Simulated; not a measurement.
Coupled-cluster diagnostics for Cu(IH)F (C3H4CuFN2).

Geometry of the singlet (PBE0-D4/def2-SVP):

Cartesian coordinates in Å:
```
Cu 1.022 1.709 -1.597
C 0.276 0.461 -0.430
N 0.279 0.458 0.924
C -0.374 -0.631 1.458
C -0.814 -1.357 0.398
N -0.406 -0.672 -0.725
H 0.721 1.192 1.462
H -0.472 -0.801 2.527
H -1.374 -2.287 0.358
H -0.583 -0.960 -1.678
F 1.725 2.888 -2.698
```

Correlated methods freeze 15 core orbitals.

Estimate the CCSD(T) correlation energy, the shares of MP2 and (T), T1 and the reference's ⟨S²⟩ for: charge 0, singlet, own geometry in def2-SVP; charge 1, doublet, vertical in def2-SVP; and the rough time on 2 threads of AMD EPYC 7R13 on a shared host and a share (18 GiB) of an NVIDIA H100 80GB HBM3.


```
                          state     basis  correlation (eV)  MP2 share (%)  (T) share (%)     T1  ⟨S²⟩ (pure)  wall time
charge 0, singlet, own geometry  def2-SVP           -34.710           97.5            3.9  0.023  0.00 (0.00)      2.5 s
    charge 1, doublet, vertical  def2-SVP           -32.432           94.5            3.5  0.026  0.76 (0.75)        7 s
```
Customary marks for T1 are 0.02 (closed shells), 0.045 (open shells) and about 0.05 (3d metals). T1 exceeds 0.02 in 2 of 2 rows and 0.045 in 0; the higher it lies, the less the single-reference result can be trusted.
